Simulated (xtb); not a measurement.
oxalic acid (C2H2O4), SMILES O=C(O)C(=O)O. All values are semi-empirical tight-binding results from xtb (GFN2-xTB unless named), good for trends rather than for accurate numbers. Geometry optimised at GFN2-xTB. One conformer was computed; it need not be the lowest.

Optimised geometry:

Bonded distances (Å): O1–C2 1.323, O1–H7 0.972, C2–O3 1.198, C2–C4 1.543, C4–O5 1.323, C4–O6 1.198, O5–H8 0.972. Bond angles (°): C2–O1–H7 111.3, O1–C2–O3 125.0, O1–C2–C4 110.8, O3–C2–C4 124.2, C2–C4–O5 110.8, C2–C4–O6 124.2, O5–C4–O6 125.0, C4–O5–H8 111.3.
Charge 0, spin multiplicity 1.

The geometry has at least one imaginary mode, so it is a saddle point at that level.

The point group as xtb finds it is C2h and the orbital gap is 3.26 eV. The dipole moment comes out as 0.02 D, the static polarisability (D4 model) comes out as 41.7 bohr³ and the solvation energy, GFN2-xTB/ALPB(water) is -13.5 kcal/mol. The solvation energy, GFN2-xTB/ALPB(benzene) is -6.3 kcal/mol.

Computed IR lines (harmonic; lines under 4 % of the strongest left out, lines within 3 cm⁻¹ merged):
ν (cm⁻¹): 603 (m), 679 (s), 1127 (s), 1217 (m), 1801 (vs), 3417 (w) (against the strongest line: vs over 80 %, s over 45 %, m over 15 %, w over 4 %, vw less). 1 imaginary mode(s) remain.

Computed atomic charges and the Wiberg bond orders between heavy atoms:
charges (e) O1 -0.34, C2 0.34, O3 -0.35, C4 0.34, O5 -0.34, O6 -0.35, H7 0.35, H8 0.35. Bond orders O1–C2 1.18, C2–O3 1.79, C2–C4 0.88, C4–O5 1.18, C4–O6 1.79.
